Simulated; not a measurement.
Initial-state core-level shifts of neutral flerovium when its valence configuration changes from [Rn] 5f14 6d10 7s2 7p2. Calculated with a radial shooting solver on a logarithmic mesh with Libxc functionals: scalar-relativistic Kohn-Sham, PBE, spin-polarised, spherical densities, point nucleus; open shells are filled with parallel spins first (spin-orbit coupling, left out, can overturn this in heavy ions). Shifts are changes of the shell-averaged eigenvalues in eV (positive: less bound).

valence	3d	4d	6s	6p
5f12 6d10 7s2 7p4	-31.345	-30.083	-18.365	-14.168
5f13.5 6d10 7s2 7p2.5	-7.624	-7.336	-4.518	-3.479
5f13 6d10 7s2 7p3	-15.342	-14.748	-9.038	-6.954
5f14 6d9 7s2 7p3	-4.530	-4.485	-4.325	-4.016
5f14 6d9 7s1 7p4	-6.904	-6.869	-6.678	-6.324
5f14 6d10 7s1 7p3	-2.116	-2.130	-2.121	-2.095
5f14 6d10 7p4	-4.671	-4.695	-4.653	-4.594
5f14 6d8 7s2 7p4	-9.357	-9.257	-8.884	-8.218
5f14 6d10 7s1.5 7p2.5	-1.088	-1.095	-1.090	-1.079

Time and hardware: 10 timed runs behind this took 0.39 to 0.44 s of wall time each (median 0.42 s), on one thread (processor not recorded).
